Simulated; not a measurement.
All-electron atom: Ho3+ in [Kr] 4d10 4f10 5s1.5 5p6 5d0.5 (fractional occupations, a model configuration).

Method: scalar-relativistic Kohn-Sham, MS2 meta-GGA, spin-polarised, spherical densities, finite nucleus; open shells are filled with parallel spins first (spin-orbit coupling, left out, can overturn this in heavy ions); meta-GGA in the generalised Kohn-Sham scheme; Fermi nuclear charge, rms radius 5.2022 fm; computed with a radial shooting solver on a logarithmic mesh with Libxc functionals.

Energy parts (hartree):
| part | energy |
|---|---|
| total | -12612.2527 |
| kinetic | 13638.5717 |
| electron-nucleus | -30827.2444 |
| Hartree | 4844.8645 |
| exchange-correlation | -268.4445 |

Orbitals (lengths in bohr, moments of r in powers of bohr):
orbital  occ.  eigenvalue (hartree)   <1/r>
1s up       1             -2042.076   76.06
1s down     1             -2042.074   76.06
2s up       1             -342.9508   17.70
2s down     1             -342.9457   17.70
2p up       3             -303.7596   16.38
2p down     3             -303.7551   16.38
3s up       1             -77.83566   6.523
3s down     1             -77.79044   6.529
3p up       3             -65.81118   6.098
3p down     3             -65.75851   6.103
3d up       5             -50.60284   5.777
3d down     5             -50.55288   5.781
4s up       1             -16.55827   2.748
4s down     1             -16.42416   2.746
4p up       3             -12.59065   2.520
4p down     3             -12.45390   2.518
4d up       5              -7.23701   2.228
4d down     5              -7.09170   2.225
5s up       1              -3.04855   1.063
5s down   0.5              -2.95597   1.051
5p up       3              -2.09085  0.9042
5p down     3              -2.01518  0.8913
4f up       7              -1.42013   1.678
4f down     3              -1.27597   1.656
5d up     0.5              -0.96659  0.6260
5d down     0              -0.91777  0.6112
6s up       0              -0.88074  0.4314
6s down     0              -0.84685  0.4266
6p up       0              -0.66437  0.3609

The highest occupied level is 5d up at -26.302 eV. Summed over all electrons, <r^2> = 34.83 bohr^2, which gives a Langevin (diamagnetic) susceptibility term of -27.6 x 10^-6 cm^3/mol. The electron density at the nucleus is 8.469e+05 e/bohr^3 (large components only). The spin density at the nucleus is 198.6 e/bohr^3 (1s 0.8, 2s -0.6, 3s -16.0, 4s 6.9, 5s 207.7). The density falls to 0.001 e/bohr^3 at r = 3.28 bohr. Spin moment in Bohr magnetons: 5.

The run behind this took 0.25 s of wall time on one thread (processor not recorded).
